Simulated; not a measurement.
Values are calculated unless marked as measured or tabulated.
Sg, configuration [Rn] 5f14 6d6 (not the ground configuration).

Code: a radial shooting solver on a logarithmic mesh with Libxc functionals. Model: Dirac Kohn-Sham, PBE, spin-unpolarised, spherical densities, finite nucleus; open shells fill j = l - 1/2 first; Fermi nuclear charge, rms radius 5.97 fm (estimated from 0.836 A^(1/3) + 0.57 fm).

Energy parts (hartree):
part                        energy
total                  -40745.4049
kinetic                 54956.2160
electron-nucleus      -109890.6629
Hartree                 14818.0036
exchange-correlation     -628.9615

Orbitals (lengths in bohr, moments of r in powers of bohr; r(90%) holds 90 % of the orbital's charge):
| orbital | occ. | eigenvalue (hartree) | r(90%) | <r^2> |
|---|---|---|---|---|
| 1s1/2 | 2 | -6067.814 | 0.0205 | 0.0001705 |
| 2s1/2 | 2 | -1200.552 | 0.0718 | 0.002446 |
| 2p1/2 | 2 | -1166.345 | 0.0611 | 0.001613 |
| 2p3/2 | 4 | -873.4261 | 0.0775 | 0.002764 |
| 3s1/2 | 2 | -316.2487 | 0.175 | 0.01601 |
| 3p1/2 | 2 | -299.8795 | 0.167 | 0.01410 |
| 3p3/2 | 4 | -229.9594 | 0.197 | 0.02008 |
| 3d3/2 | 4 | -204.2985 | 0.175 | 0.01479 |
| 3d5/2 | 6 | -191.5520 | 0.183 | 0.01633 |
| 4s1/2 | 2 | -87.13347 | 0.362 | 0.07237 |
| 4p1/2 | 2 | -79.29995 | 0.361 | 0.07072 |
| 4p3/2 | 4 | -59.83173 | 0.418 | 0.09543 |
| 4d3/2 | 4 | -47.56709 | 0.417 | 0.09162 |
| 4d5/2 | 6 | -44.24851 | 0.432 | 0.09888 |
| 4f5/2 | 6 | -28.10256 | 0.418 | 0.08676 |
| 4f7/2 | 8 | -27.15034 | 0.426 | 0.09001 |
| 5s1/2 | 2 | -21.02915 | 0.714 | 0.2874 |
| 5p1/2 | 2 | -17.65493 | 0.735 | 0.3018 |
| 5p3/2 | 4 | -12.34980 | 0.854 | 0.4066 |
| 5d3/2 | 4 | -7.42469 | 0.936 | 0.4749 |
| 5d5/2 | 6 | -6.65353 | 0.975 | 0.5154 |
| 5f5/2 | 6 | -1.05450 | 1.32 | 0.8687 |
| 5f7/2 | 8 | -0.91883 | 1.37 | 0.9227 |
| 6s1/2 | 2 | -3.20443 | 1.54 | 1.318 |
| 6p1/2 | 2 | -2.11470 | 1.70 | 1.584 |
| 6p3/2 | 4 | -1.20588 | 2.11 | 2.399 |
| 6d3/2 | 4 | -0.11804 | 3.87 | 7.049 |
| 6d5/2 | 2 | -0.07464 | 4.52 | 9.355 |

The highest occupied level is 6d5/2 at -2.031 eV. The density falls to 0.001 e/bohr^3 at r = 4.79 bohr. The electron density at the nucleus is 2.052e+07 e/bohr^3.

Time and hardware: the run behind this took 0.2 s of wall time on one thread of Arm Neoverse V2. The host was shared, so the time is rough.
